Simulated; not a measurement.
Re VI, 70 electrons, occupied as [Xe] 4f(5/2: 5, 7/2: 8) 5d(3/2: 3, 5/2: 0) (not the ground configuration). All-electron calculation, Dirac Kohn-Sham, PBE, spin-unpolarised, spherical densities, finite nucleus; Fermi nuclear charge, rms radius 5.3698 fm. Program: a radial shooting solver on a logarithmic mesh with Libxc functionals.

Unscreened Slater integrals over Kohn-Sham orbitals (hartree). Large and small components are both included. Empty in this configuration: 5d5/2.

\begin{tabular}{lr}
integral & value \\ \hline
F0(5d3/2,5d3/2) & 0.61122 \\
F2(5d3/2,5d3/2) & 0.32534 \\
F0(5d3/2,5p3/2) & 0.67292 \\
F2(5d3/2,5p3/2) & 0.34755 \\
G1(5d3/2,5p3/2) & 0.42912 \\
G3(5d3/2,5p3/2) & 0.26791 \\
F0(5d3/2,4f7/2) & 0.77482 \\
F2(5d3/2,4f7/2) & 0.19849 \\
G3(5d3/2,4f7/2) & 0.066384 \\
G5(5d3/2,4f7/2) & 0.052657 \\
F0(5d3/2,4f5/2) & 0.77602 \\
F2(5d3/2,4f5/2) & 0.19606 \\
G1(5d3/2,4f5/2) & 0.070268 \\
G3(5d3/2,4f5/2) & 0.064830 \\
F0(5d3/2,5d5/2) & 0.60448 \\
F2(5d3/2,5d5/2) & 0.32174 \\
G2(5d3/2,5d5/2) & 0.32141 \\
G4(5d3/2,5d5/2) & 0.21590 \\
F0(5p3/2,5p3/2) & 0.76341 \\
F2(5p3/2,5p3/2) & 0.41408 \\
F0(5p3/2,4f7/2) & 0.93521 \\
F2(5p3/2,4f7/2) & 0.29491 \\
G2(5p3/2,4f7/2) & 0.11819 \\
G4(5p3/2,4f7/2) & 0.098612 \\
F0(5p3/2,4f5/2) & 0.93716 \\
F2(5p3/2,4f5/2) & 0.29191 \\
G2(5p3/2,4f5/2) & 0.11484 \\
G4(5p3/2,4f5/2) & 0.096236 \\
F0(5p3/2,5d5/2) & 0.66339 \\
F2(5p3/2,5d5/2) & 0.33957 \\
G1(5p3/2,5d5/2) & 0.41406 \\
G3(5p3/2,5d5/2) & 0.25858 \\
F0(4f7/2,4f7/2) & 1.6200 \\
F2(4f7/2,4f7/2) & 0.79470 \\
F4(4f7/2,4f7/2) & 0.50383 \\
F6(4f7/2,4f7/2) & 0.36400 \\
F0(4f7/2,4f5/2) & 1.6307 \\
F2(4f7/2,4f5/2) & 0.79984 \\
F4(4f7/2,4f5/2) & 0.50708 \\
G2(4f7/2,4f5/2) & 0.79648 \\
G4(4f7/2,4f5/2) & 0.50505 \\
G6(4f7/2,4f5/2) & 0.36490 \\
F0(4f7/2,5d5/2) & 0.75971 \\
F2(4f7/2,5d5/2) & 0.19023 \\
F4(4f7/2,5d5/2) & 0.091144 \\
G1(4f7/2,5d5/2) & 0.067373 \\
G3(4f7/2,5d5/2) & 0.062454 \\
G5(4f7/2,5d5/2) & 0.049705 \\
F0(4f5/2,4f5/2) & 1.6417 \\
F2(4f5/2,4f5/2) & 0.80521 \\
F4(4f5/2,4f5/2) & 0.51050 \\
F0(4f5/2,5d5/2) & 0.76085 \\
F2(4f5/2,5d5/2) & 0.18788 \\
F4(4f5/2,5d5/2) & 0.089532 \\
G1(4f5/2,5d5/2) & 0.065175 \\
G3(4f5/2,5d5/2) & 0.060827 \\
G5(4f5/2,5d5/2) & 0.048498 \\
F0(5d5/2,5d5/2) & 0.59803 \\
F2(5d5/2,5d5/2) & 0.31859 \\
F4(5d5/2,5d5/2) & 0.21401 \\
\end{tabular}

The calculation behind this took 0.19 s of wall time on one thread (processor not recorded).
